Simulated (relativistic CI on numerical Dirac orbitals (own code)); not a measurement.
**Calculated levels, Sg31+**

These numbers are calculated, not measured: Dirac-Coulomb-Breit CI, orbitals from a KLI potential per configuration, a model potential for QED, unscaled Slater integrals (own radial code, finite nucleus).

CI space (outside the closed core [Kr] 4d10): 4f14.5s2.5p6.5d7, 4f14.5s2.5p6.5d6.5f, 4f14.5s2.5p5.5d8, 4f14.5s2.5p6.5d6.6s, 4f14.5s2.5p6.5d6.5g, 4f14.5s2.5p5.5d7.5f, 4f14.5s.5p6.5d8, 4f14.5s2.5p6.5d6.6p, 4f14.5s2.5p6.5d5.5f.6s, 4f14.5s2.5p5.5d7.5g, 4f14.5s.5p6.5d7.5f, 4f14.5s2.5p6.5d5.6s.6p, 4f14.5s2.5p6.5d6.6d, 4f14.5s2.5p5.5d7.6s, 4f14.5s2.5p6.5d6.7s, 4f14.5s.5p6.5d7.6s, 4f13.5s2.5p6.5d8, 4f14.5s2.5p6.5d5.6s2, 4f14.5s2.5p6.5d4.5f.6s2, 4f14.5s2.5p6.5d4.5g.6s2, 4f14.5s2.5p5.5d5.5f.6s2, 4f14.5p6.5d9, 4f14.5p5.5d10, 4f14.5p5.5d9.5f. Double excitations out of closed p, d and f shells are left out; levels of such configurations are missing from the list, as are those of other unlisted configurations, and high levels can miss mixing partners. These lack a partner that the ground configuration has and come out too high: 4f14.5s2.5p5.5d7.5g, 4f14.5s2.5p5.5d7.6s, 4f13.5s2.5p6.5d8.

The lowest level is 4f14.5s2.5p6.5d7 4F_9/2, with 56 % of that term; Hund's rules for 4f14.5s2.5p6.5d7 give 4F with J = 9/2, in agreement.

```csv
No.,Configuration,Term,J,E (cm⁻¹),%,Landé g,Lifetime (s)
1,4f14.5s2.5p6.5d7,4F,9/2,0,56,1.220,
2,4f14.5s2.5p6.5d7,2P,3/2,30632,49,1.213,
3,4f14.5s2.5p6.5d7,2D,5/2,52229,50,1.220,4.64e-01
4,4f14.5s2.5p6.5d7,4F,7/2,206245,83,1.183,4.44e-06
5,4f14.5s2.5p6.5d7,4F,9/2,223358,38,1.117,7.58e-06
6,4f14.5s2.5p6.5d7,4P,3/2,230554,37,1.043,5.03e-06
7,4f14.5s2.5p6.5d7,4P,5/2,234018,57,1.380,8.63e-06
8,4f14.5s2.5p6.5d7,4P,1/2,239023,50,1.674,6.51e-06
9,4f14.5s2.5p6.5d7,2H,11/2,243797,99,1.088,8.55e-05
10,4f14.5s2.5p6.5d7,2F,7/2,260412,57,1.041,3.49e-05
11,4f14.5s2.5p6.5d7,2F,5/2,268629,58,1.011,1.87e-05
12,4f14.5s2.5p6.5d7,2D,3/2,318001,87,0.807,1.14e-05
13,4f14.5s2.5p6.5d7,4F,5/2,432100,65,1.092,2.36e-06
14,4f14.5s2.5p6.5d7,4P,3/2,440476,37,1.148,2.88e-06
15,4f14.5s2.5p6.5d7,2H,9/2,454311,56,1.007,4.42e-06
16,4f14.5s2.5p6.5d7,2P,1/2,455204,50,1.656,3.74e-06
17,4f14.5s2.5p6.5d7,2G,7/2,460521,45,1.037,4.37e-06
18,4f14.5s2.5p6.5d7,2D,5/2,521236,67,1.168,3.34e-06
19,4f14.5s2.5p6.5d7,2D,3/2,676754,52,0.838,1.69e-06
20,4f14.5s2.5p5.5d8,4G°,11/2,1396283,85,1.249,9.75e-11
21,4f14.5s2.5p5.5d8,4F°,9/2,1404689,38,1.222,4.24e-11
22,4f14.5s2.5p5.5d8,2D°,5/2,1406926,50,1.188,4.89e-11
23,4f14.5s2.5p5.5d8,2P°,1/2,1418089,36,1.098,3.09e-11
24,4f14.5s2.5p5.5d8,2F°,7/2,1422598,39,1.265,6.77e-11
25,4f14.5s2.5p5.5d8,2F°,7/2,1424634,20,1.201,5.94e-11
26,4f14.5s2.5p6.5d6.5f,4G°,9/2,1437503,19,1.087,6.12e-11
27,4f14.5s2.5p5.5d8,2P°,3/2,1442240,16,1.228,4.46e-11
28,4f14.5s2.5p6.5d6.5f,4H°,11/2,1442977,22,1.151,6.54e-10
29,4f14.5s2.5p6.5d6.5f,4D°,5/2,1450823,19,1.230,5.33e-10
30,4f14.5s2.5p6.5d6.5f,4D°,3/2,1457593,24,1.312,5.11e-10
```

Energies count from the lowest computed level; ° marks odd parity; lifetimes are radiative, by E1, M1, E2, M2, E3 decay to levels of this space only; some are left blank where a channel outside the calculation adds to the decay or the decay crosses a small, uncertain gap.

The mean weight of the leading LS term, summed over parents, in these 30 levels is 49 %, and that of the leading jj configuration (from the same eigenvectors) 90 %, so jj coupling describes them better and the LS labels are nominal.

At this charge energies of transitions that change n are usually good to better than 1 %, and those within a shell (Δn = 0) to a few per cent. Terms inside the open d or f shell come out 10 to 20 % too wide with unscaled integrals.

LS names give the leading component of a level, which can be under half, so a name can repeat, a term be missing and a line seem to break the LS rules.

The calculation behind this took 10 s on one thread of Arm Neoverse V2. The host was shared with other jobs.
